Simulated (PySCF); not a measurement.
Labels have come off several samples. The candidates:

A. `CCCC(C)=O`
B. `[C@@H]1(OC)C[C@@H]1C`
C. SMILES CC(=O)C#CC(C)=O
D. SMILES c1(C)cc(=O)cco1

Spectrum 1. 1H NMR (400 MHz, computed): δ 2.23 (t, 2H), 2.14 (s, 3H), 1.56 (m, 2H), 0.97 (t, 3H). 13C{1H} NMR (computed): δ 211.4 (C), 48.9 (CH2), 32.2 (CH3), 21.0 (CH2), 15.7 (CH3).

Spectrum 2. 1H NMR (400 MHz, computed): δ 2.42 (s, 6H). 13C{1H} NMR (computed): δ 186.8 (C), 91.8 (C), 36.1 (CH3).

Spectrum 3. 1H NMR (400 MHz, computed): δ 7.68 (d, 1H), 6.31 (d, 1H), 6.24 (s, 1H), 2.29 (s, 3H). 13C{1H} NMR (computed): δ 178.0 (C), 169.9 (C), 159.2 (CH), 125.5 (CH), 124.6 (CH), 23.2 (CH3).

Spectrum 4. 1H NMR (400 MHz, computed): δ 3.47 (s, 3H), 3.07 (m, 1H), 1.21 (d, 3H), 0.86 (m, 1H), 0.35 (m, 1H), -0.04 (m, 1H). 13C{1H} NMR (computed): δ 61.8 (CH), 60.3 (CH3), 15.7 (CH), 14.1 (CH3), 12.0 (CH2).

Computed data (PySCF 2.14.0 with density-fitted response routines): shieldings: GIAO PBE0/pcSseg-1, GFN2-xTB structure. Gas phase, non-relativistic, equivalent nuclei averaged, one conformer.

Referencing at the same level of theory: 1H, 13C against TMS. Where no couplings were computed, multiplicities follow the n + 1 count of equivalent neighbours, and m marks all less simple cases (inequivalent or close neighbours, rings, F or P nearby). Shifts are as computed. Against solution values, carbons near 30 ppm lie about +3 ppm off and those near 130 ppm about +5 ppm. Of 1211 compounds with measured shifts, 218 miss one by over three times the rms of a fit or turn the order of signals round; such compounds aren't used in these exercises.

Question: Match each spectrum to its structure.

Answer: 1–A, 2–C, 3–D, 4–B.

- Spectrum 1 (A): 5 13C signals; δC 211.4 is a ketone carbonyl carbon; δC 48.9 is an sp3 CH2 α to a carbonyl.
- Spectrum 2 (C): 3 13C signals; δC 91.8 is an alkyne carbon; δC 36.1 is a methyl carbon α to a carbonyl.
- Spectrum 3 (D): 6 13C signals; δC 23.2 is a methyl carbon on an unsaturated ring; δC 178.0 is a ring carbonyl carbon.
- Spectrum 4 (B): 5 13C signals; δC 61.8 is a three-membered-ring carbon; δC 60.3 is a methyl carbon bonded to O.

Time and hardware: 4 timed runs behind this (PBE0/pcSseg-1 NMR shielding; inputs of 14 to 16 atoms) took 14 to 19 s of wall time each, on one thread of Arm Neoverse V1 (where recorded). Some hosts were shared, so the times are rough.
